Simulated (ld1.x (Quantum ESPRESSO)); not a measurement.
N (Z = 7): PAW pseudisation with LDA (PZ), non-relativistic reference atom.

The input file (ld1.x (Quantum ESPRESSO) 7.5):

```
&input
   title='N', zed=7., rel=0, dft='PZ', iswitch=3,
   config='[He] 2s2 2p2',
   nld=2, rlderiv=2.75, eminld=-4.0, emaxld=5.0, deld=0.02
 /
 &inputp
   pseudotype=3, lpaw=.true., tm=.true., lloc=-1, rcloc=1.30,
   nlcc=.true., rcore=0.40,
   which_augfun='BESSEL', rmatch_augfun=0.65,
   file_pseudopw='N.UPF', file_wfcaegen='ae.wfc', file_wfcncgen='nc.wfc', file_beta='beta', file_chi='chi', file_wfcusgen='us.wfc'
 /
4
2S  1  0   2.00   0.00  0.70  0.80  0.0
2S  1  0   0.00  -1.40  0.70  0.80  0.0
2P  2  1   2.00   0.00  1.90  2.55  0.0
2P  2  1   0.00   1.15  1.90  2.55  0.0
 &test
   configts(1)='2s2 2p2'
 /
```

Command:

```bash
ld1.x < N.in > N.out
```

Output (shortened: banner, matrices, multipoles, cross overlaps and the repeated all-electron block are left out):

```
Program LD1 v.7.5
     --------------------------- All-electron run ----------------------------

     N

     atomic number is  7.00
     dft =PZ   lsd =0 sic =0 latt =0  beta=0.20 tr2=1.0E-14
     Exchange-correlation= PZ
                           (   1   1   0   0   0   0   0)
     mesh =1085 r(mesh) =  99.89202 a.u. xmin = -7.00 dx = 0.01250
     1 Ry =  13.60569312 eV

     n l     nl                  e(Ry)          e(Ha)          e(eV)
     1 0     1S 1( 2.00)       -29.2697       -14.6349      -398.2349
     2 0     2S 1( 2.00)        -2.3683        -1.1841       -32.2220
     2 1     2P 1( 2.00)        -1.5304        -0.7652       -20.8218

     final scf error:  7.0E-16 reached in  24 iterations

     Etot =    -107.035333 Ry,     -53.517666 Ha,   -1456.289892 eV

     Ekin =     106.504951 Ry,      53.252475 Ha,    1449.073675 eV
     Encl =    -246.392559 Ry,    -123.196279 Ha,   -3352.341543 eV
     Eh   =      44.356667 Ry,      22.178334 Ha,     603.503205 eV
     Exc  =     -11.504392 Ry,      -5.752196 Ha,    -156.525229 eV

     normalization and overlap integrals

     s(1S/1S) =  1.000000  <r> =   0.2313  <r2> =    0.0724  r(max) =   0.1502
     s(2S/2S) =  1.000000  <r> =   1.2528  <r2> =    1.8799  r(max) =   0.9916
     s(2P/2P) =  1.000000  <r> =   1.2737  <r2> =    2.0556  r(max) =   0.9085

     ------------------------ End of All-electron run ------------------------

     --------------------- Generating PAW atomic setup --------------------

      Generating local potential from pseudized AE potential:
      Matching radius rcloc =   1.3000

      Local pseudo, rcloc= 1.289 Estimated cut-off energy=    14.05 Ry

      Computing core charge for nlcc:

       r > 0.40 : true rho core
       r < 0.40 : rho core = a sin(br)/r    a=   8.60  b=   6.37

      Integrated core pseudo-charge :   0.79
      Wfc-us  2S rcutus= 0.802  Estimated cut-off energy=    65.54 Ry
      Wfc-us  2S rcutus= 0.802  Estimated cut-off energy=    66.84 Ry
      Wfc-us  2P rcutus= 2.532  Estimated cut-off energy=    13.07 Ry
      Wfc-us  2P rcutus= 2.532  Estimated cut-off energy=    12.17 Ry

     Required augmentation: BESSEL   radius:    0.650000
     Suggested rho cutoff for augmentation: 126.45 Ry

     Estimated PAW energy =  -25.746361 Ryd

     ------------------- End of pseudopotential generation -------------------

     Computing logarithmic derivative in   2.74659
     Computing logarithmic derivative in   2.74659
     Computing the partial wave expansion
     R is outside the sphere for l=    0 j= 0.00
     R is outside the sphere for l=    0 j= 0.00
     R is outside the sphere for l=    1 j= 0.00
     R is outside the sphere for l=    1 j= 0.00

     ---------------------- Testing the pseudopotential ----------------------

     N

     atomic number is  7.00   valence charge is  5.00
     dft = SLA  PZ   NOGX NOGC   lsd =0 sic =0 latt =0  beta=0.20 tr2=1.0E-14
     mesh =1085 r(mesh) =  99.89202 xmin = -7.00 dx = 0.01250

     n l     nl             e AE (Ry)        e PS (Ry)    De AE-PS (Ry)
     1 0     2S   1( 2.00)       -2.36828       -2.36828        0.00000
     2 1     2P   1( 2.00)       -1.53037       -1.53037       -0.00000

     eps = 3.0E-16  iter =  3

     Etot =    -107.035333 Ry,     -53.517666 Ha,   -1456.289892 eV
     Etotps =   -25.746361 Ry,     -12.873181 Ha,    -350.297089 eV

     Ekin =      19.493121 Ry,       9.746560 Ha,     265.217421 eV
     Encl =     -45.301446 Ry,     -22.650723 Ha,    -616.357571 eV
     Ehrt =      11.566356 Ry,       5.783178 Ha,     157.368288 eV
     Ecxc =     -11.504392 Ry,      -5.752196 Ha,    -156.525227 eV
     (Ecc =      -1.449257 Ry,      -0.724629 Ha,     -19.718148 eV)

     ---------------------- End of pseudopotential test ----------------------
```

Generation and configuration tests took about 0.9 s on one core of a shared server CPU.
